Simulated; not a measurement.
Reactions of `C[CH](C)[Sn][OH]`.

Program: an electronic-structure code. Geometries: PBE0-D4/def2-TZVP. ΔE: electronic, gas phase. CCSD(T)/CBS adds triple-zeta CCSD(T) − MP2 to the extrapolated MP2 energy (def2 sets, frozen cores). This one scheme is used for every species. def2 core potentials past Kr. For Mg, Sn outer-core shells are correlated without core-valence functions, which leaves a few kJ/mol of doubt a bond. Each species was taken in one conformer, which may not be the lowest.

(1) Order these by ΔE at CCSD(T)/CBS, lowest first. (Best estimate.)
A. `C[CH](C)[Sn][OH]` + H₂S → `[OH][Sn][SH]` + `CCC`
B. `C[CH](C)[Sn][OH]` + `[F][Mg][O][SiH3]` → `[OH][Sn][O][SiH3]` + `C[CH](C)[Mg][F]`
C. `C[CH](C)[Sn][OH]` + `NC(O)O` → `CNC(O)O` + `C[CH2][Sn][OH]`
D. `C[CH](C)[Sn][OH]` + `BCCl` → `[OH][Sn][Cl]` + `BCC(C)C`
E. `C[CH](C)[Sn][OH]` + `COCOC=O` → `COCOC(C)=O` + `C[CH2][Sn][OH]`
F. `C[CH](C)[Sn][OH]` + `CC(C)BN` → `C[CH](C)[Sn][CH](C)C` + `NBO`
G. `C[CH](C)[Sn][OH]` + CH₃OH → `C[O][Sn][OH]` + `CCC`
H. `C[CH](C)[Sn][OH]` + `[OH][Al-]1([OH])[O]C(C(F)(F)F)=CC(C(F)(F)F)=[O+]1` → `[OH][Sn-]1[O]C(C(F)(F)F)=CC(C(F)(F)F)=[O+]1` + `C[CH](C)[Al]([OH])[OH]`

Largest T1 diagnostic: 0.017, for `C[O][Sn][OH]`.

Answers

(1) D (-209.1 kJ/mol), A (-141.9 kJ/mol), G (-117.2 kJ/mol), E (-36.3 kJ/mol), F (-17.1 kJ/mol), C (+32.1 kJ/mol), B (+54.3 kJ/mol), H (+69.1 kJ/mol).

Wall-clock times of runs on species here: PBE0-D4/def2-TZVP vibrational analysis (17 runs), 2.9 s to 4.3 min each. They ran on 2 to 8 threads of various AMD EPYC and Arm Neoverse processors (where recorded), plus one NVIDIA H100 GPU for one of the runs. Some shared hosts and GPUs; development build.
